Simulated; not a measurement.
Reactions of `NC(=O)[SiH2]F`.

Calculated with an electronic-structure code (gas phase, PBE0-D4/def2-TZVP geometries, no zero-point term in ΔE). CCSD(T)/CBS is the MP2 limit (def2-TZVPP, def2-QZVPP) plus CCSD(T) − MP2 in def2-TZVPP, frozen cores. This one scheme is used for every species. DFT in def2-TZVPP. One conformer a species, not always the lowest.

```tsv
reaction	ωB97M-V (kJ/mol)	PBE0-D4 (kJ/mol)	ωB97X-V (kJ/mol)
`NC(=O)[SiH2]F` + CH₃NH₂ → `CNC(N)=O` + `F[SiH3]`	-32	-33	-36
`NC(=O)[SiH2]F` + `O[SiH](F)F` → `F[SiH2]O[SiH](F)F` + `NC=O`	-134	-128	-134
`NC(=O)[SiH2]F` + `N[SiH](O)F` → `O[SiH](F)N[SiH2]F` + `NC=O`	-84	-81	-83
`NC(=O)[SiH2]F` + `N[SiH3]` → `NC(=O)N[SiH3]` + `F[SiH3]`	-26	-27	-30
`NC(=O)[SiH2]F` + `C[SiH2]F` → `F[SiH2]C[SiH2]F` + `NC=O`	-19	-19	-19
`NC(=O)[SiH2]F` + `N[SiH](F)F` → `F[SiH2]N[SiH](F)F` + `NC=O`	-85	-82	-84
`NC(=O)[SiH2]F` + `NBO` → `NBO[SiH2]F` + `NC=O`	-123	-116	-123
```

Task: Give the CCSD(T)/CBS values in the same order. (Best estimate.)

Result: Computed: -29, -138, -86, -24, -20, -87, -126 kJ/mol.

Largest T1 diagnostic: 0.016, for `NC=O`.

Wall times of runs on species here: PBE0-D4/def2-TZVP vibrational analysis (13 runs), 7 s to 3.2 min each. They ran on 2 to 4 threads of various AMD EPYC and Arm Neoverse processors (where recorded). Some shared hosts; development build.
